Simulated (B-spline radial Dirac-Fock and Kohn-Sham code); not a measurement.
# How the binding energies of Pu⁴⁺ add up

System: plutonium as Pu⁴⁺ in the configuration [Rn] 5f3 7p1 (not the ground configuration); nuclear rms radius 5.8948 fm (A = 244).

Method: Dirac-Fock energy differences between relaxed states, corrected for Breit and QED terms. Computed with a B-spline atomic structure program. No correlation. Energies are counted from the vacuum level.

All terms are in eV, carry their sign (relaxation lowers the binding energy) and add up to the binding energy; ⟨r⟩ is the mean radius of the orbital in the initial state.

```csv
subshell,−ε (Koopmans),relaxation,Breit,self-energy,vacuum polarisation,binding energy,⟨r⟩ (bohr)
K (1s),122740.6,-105.19,-517.42,-372.64,95.97,121841.3,0.013
L1 (2s),23348.2,-62.35,-64.86,-61.79,15.39,23174.6,0.055
L2 (2p1/2),22507.4,-68.36,-107.39,-6.03,1.95,22327.6,0.044
L3 (2p3/2),18241.8,-61.83,-56.36,-5.69,-0.45,18117.4,0.055
M1 (3s),6061.7,-34.75,-12.88,-14.51,3.61,6003.2,0.142
M2 (3p1/2),5679.4,-36.41,-21.77,-1.78,0.50,5620.0,0.134
M3 (3p3/2),4681.2,-32.82,-10.61,-1.51,-0.14,4636.1,0.152
M4 (3d3/2),4081.5,-36.63,-9.44,0.92,-0.16,4036.1,0.131
M5 (3d5/2),3882.9,-35.46,-6.21,0.42,-0.15,3841.5,0.137
N1 (4s),1650.0,-15.59,-2.94,-3.88,0.97,1628.6,0.309
N2 (4p1/2),1475.3,-15.78,-5.11,-0.39,0.13,1454.2,0.307
N3 (4p3/2),1208.9,-13.92,-2.10,-0.32,-0.05,1192.5,0.343
N4 (4d3/2),930.5,-14.25,-1.55,0.29,-0.05,914.9,0.339
N5 (4d5/2),881.5,-13.71,-0.77,0.17,-0.05,867.1,0.349
N6 (4f5/2),514.4,-14.62,0.02,0.26,-0.04,500.0,0.337
N7 (4f7/2),501.6,-14.33,0.37,0.21,-0.04,487.8,0.342
O1 (5s),425.3,-5.79,-0.62,-0.96,0.24,418.2,0.643
O2 (5p1/2),353.7,-5.54,-1.08,-0.06,0.02,347.1,0.667
O3 (5p3/2),289.0,-4.70,-0.35,-0.04,-0.02,283.9,0.741
O4 (5d3/2),180.1,-4.08,-0.16,0.09,-0.02,175.9,0.822
O5 (5d5/2),170.1,-3.85,0.00,0.06,-0.02,166.3,0.849
"O6,7 (5f)",58.14,-2.11,0.13,0.05,-0.01,56.20,1.179
P1 (6s),107.5,-1.19,-0.12,-0.21,0.05,106.0,1.380
P2 (6p1/2),82.73,-1.08,-0.20,-0.01,0.00,81.45,1.495
P3 (6p3/2),69.61,-0.82,-0.05,0.00,-0.01,68.74,1.675
"Q2,3 (7p)",28.58,-0.02,-0.02,0.00,0.00,28.54,3.654
```

For the deepest level, K (1s), the Breit terms make up -0.425 % of the binding energy, QED -0.227 % and orbital relaxation -0.086 %.
